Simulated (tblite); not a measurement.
Computed with GFN2-xTB (tblite): harmonic, unscaled wavenumbers at the GFN2-xTB geometry, gas phase. This tight-binding method is rough: wavenumbers can miss measured ones by several per cent, in bad cases by 10 to 20. Modes of hydrogen on silicon can be 10 to 20 % off. One conformer each. Thermal functions are those of the rigid rotor and harmonic oscillator, without mixing of conformers.

Question: Order these by their zero-point energy, highest first (kJ/mol).
A. `CCO[C@@H]1CC[SiH2]O1`
B. `C=CCC(C)([O-])CC=C`
C. `Cc1cpcn1C(C)(C)C`
D. `Fc1ccc(CC)c(c1)C`
E. `C#CP(C(=C)C)N(C)CC`

Answer: C (537.1), E (517.7), B (482.1), D (454.1), A (427.0).

```json
{"SMILES": "Cc1cpcn1C(C)(C)C", "atoms": "24", "mass (u)": "155.09", "symmetry number": "1", "modes under 300 cm⁻¹": "8", "ZPE (kJ/mol)": "537.1", "S translation (J/(mol K))": "182.5", "S rotation": "131.8", "S vibration": "231.9", "S": "546.2", "Cp": "288.1"}
{"SMILES": "C#CP(C(=C)C)N(C)CC", "atoms": "24", "mass (u)": "155.09", "symmetry number": "1", "modes under 300 cm⁻¹": "11", "ZPE (kJ/mol)": "517.7", "S translation (J/(mol K))": "182.5", "S rotation": "132.8", "S vibration": "306.3", "S": "621.6", "Cp": "301.6"}
{"SMILES": "C=CCC(C)([O-])CC=C", "atoms": "22", "mass (u)": "125.10", "symmetry number": "1", "modes under 300 cm⁻¹": "8", "ZPE (kJ/mol)": "482.1", "S translation (J/(mol K))": "179.8", "S rotation": "129.0", "S vibration": "228.4", "S": "537.2", "Cp": "267.9"}
{"SMILES": "CCc1ccc(F)cc1C", "atoms": "21", "mass (u)": "138.08", "symmetry number": "1", "modes under 300 cm⁻¹": "7", "ZPE (kJ/mol)": "454.1", "S translation (J/(mol K))": "181.1", "S rotation": "130.6", "S vibration": "200.3", "S": "512.0", "Cp": "254.3"}
{"SMILES": "CCO[C@@H]1CC[SiH2]O1", "atoms": "20", "mass (u)": "132.06", "symmetry number": "1", "modes under 300 cm⁻¹": "6", "ZPE (kJ/mol)": "427.0", "S translation (J/(mol K))": "180.5", "S rotation": "127.5", "S vibration": "199.2", "S": "507.2", "Cp": "243.0"}
```

Entropies and Cp are for 500 K and 1 bar.

Timing: 4 of the runs behind this (GFN2-xTB harmonic vibrations; inputs of 20 to 24 atoms) needed 1.1 to 1.4 s of wall time each, on one thread of various Arm Neoverse and Intel Xeon processors. The hosts were shared with other jobs.
